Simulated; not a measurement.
Es0.5+, 98.5 electrons, occupied as [Rn] 5f11.5 7s1 (fractional occupations, a model configuration).

Method: scalar-relativistic Kohn-Sham, SCAN, spin-unpolarised, spherical densities, finite nucleus; meta-GGA in the generalised Kohn-Sham scheme; Fermi nuclear charge, rms radius 5.85 fm (estimated from 0.836 A^(1/3) + 0.57 fm); computed with a radial shooting solver on a logarithmic mesh with Libxc functionals.

Energy parts (hartree):
part                       energy
total                 -33799.4214
kinetic                41076.5265
electron-nucleus      -86784.8002
Hartree                12450.4536
exchange-correlation    -541.6013

Orbitals (lengths in bohr, moments of r in powers of bohr; r(max) is where P^2 peaks; r(90%) holds 90 % of the orbital's charge):
orbital,occ.,eigenvalue (hartree),r(max),r(90%),<r^2>,<1/r>
1s,2,-5112.964,0.007062,0.0228,0.0002113,140.8
2s,2,-985.4191,0.04294,0.0802,0.003123,33.29
2p,6,-795.6167,0.03756,0.0799,0.002916,26.56
3s,2,-255.1488,0.1221,0.194,0.02002,12.18
3p,6,-203.1757,0.1268,0.207,0.02217,10.32
3d,10,-162.9407,0.1042,0.195,0.01863,9.470
4s,2,-68.01628,0.2713,0.406,0.09096,5.329
4p,6,-51.04466,0.2932,0.445,0.1083,4.599
4d,10,-35.64474,0.2959,0.471,0.1174,4.146
4f,14,-20.02055,0.2539,0.476,0.1118,3.804
5s,2,-15.56539,0.5534,0.814,0.3741,2.452
5p,6,-10.16269,0.6193,0.928,0.4802,2.093
5d,10,-4.91203,0.6897,1.10,0.6505,1.759
6s,2,-2.15557,1.169,1.84,1.869,1.024
6p,6,-0.96302,1.431,2.42,3.119,0.7745
7s,1,-0.21976,3.266,5.69,16.82,0.3252
5f,11.5,-0.19582,0.8523,1.95,1.811,1.154

The highest occupied level is 5f at -5.329 eV. The density falls to 0.001 e/bohr^3 at r = 4.53 bohr. Summed over all electrons, <r^2> = 74.18 bohr^2, which gives a Langevin (diamagnetic) susceptibility term of -58.8 x 10^-6 cm^3/mol. The electron density at the nucleus is 1.255e+07 e/bohr^3 (large components only).

The run behind this needed 0.2 s of wall time on one thread (processor not recorded).
